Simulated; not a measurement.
Reactions of `OC[SiH2]Cl`.

Isolated molecules relaxed with PBE0-D4/def2-TZVP; ΔE leaves out vibrations. CCSD(T)/CBS is the MP2 limit (def2-TZVPP, def2-QZVPP) plus CCSD(T) − MP2 in def2-TZVPP, frozen cores. This one scheme is used for every species. DFT in def2-TZVPP. No spin–orbit coupling; open shells (•) take unrestricted orbitals. def2 core potentials past Kr. For As, Br, I outer-core shells are correlated without core-valence functions, which leaves a few kJ/mol of doubt a bond. Scalar relativity is left out up to krypton. One conformer a species, not always the lowest.

| reaction | r2SCAN-D4 (kcal/mol) | B2PLYP (kcal/mol) | CCSD(T)/CBS(def2) (kcal/mol) |
| --- | --- | --- | --- |
| `OC[SiH2]Cl` + H₂O → `OC[SiH2]O` + HCl | 2.9 | 1.9 | 3.3 |
| `OC[SiH2]Cl` + `[AsH3]` → `OC[SiH2][AsH2]` + HCl | 17.0 | 17.3 | 16.1 |
| `OC[SiH2]Cl` + `BN[SiH2][SiH3]` → `BN([SiH2][SiH3])[SiH2]Cl` + CH₃OH | -14.5 | -14.7 | -16.4 |
| `OC[SiH2]Cl` + `N[SiH2]N` → `N[SiH2]NCO` + `[SiH3]Cl` | 7.6 | 6.6 | 7.3 |
| `OC[SiH2]Cl` + `O=CO` → `O=CO[SiH2]CO` + HCl | 5.2 | 3.8 | 3.3 |
| `OC[SiH2]Cl` + HBr → `OC[SiH2]Br` + HCl | 0.5 | 0.7 | -0.2 |
| `OC[SiH2]Cl` + `N[SiH2]F` → `F[SiH2]N[SiH2]Cl` + CH₃OH | -17.5 | -18.5 | -18.6 |
| `OC[SiH2]Cl` + HI → `Cl[SiH2]CI` + H₂O | -13.5 | -13.9 | -17.6 |
| `OC[SiH2]Cl` → `[CH2][SiH2]Cl`• + `[OH]`• | 86.3 | 88.7 | 92.4 |
| `OC[SiH2]Cl` → `OC([SiH3])Cl` | 33.9 | 34.0 | 34.3 |

Largest T1 diagnostic: 0.016, for `O=CO`.

Wall-clock times of runs on species here (2 to 15 atoms): PBE0-D4/def2-TZVPP single point (23 runs), 0.2 to 6.5 s each on 2 to 4 threads, plus one NVIDIA H100 GPU for one of the runs; PBE0-D4/def2-TZVP vibrational analysis (19 runs), 0.8 s to 2.7 min each on 2 to 4 threads. They ran on various AMD EPYC, Arm Neoverse and Intel Xeon processors (where recorded). Some hosts and some GPUs were shared with other jobs. The program was a development build.
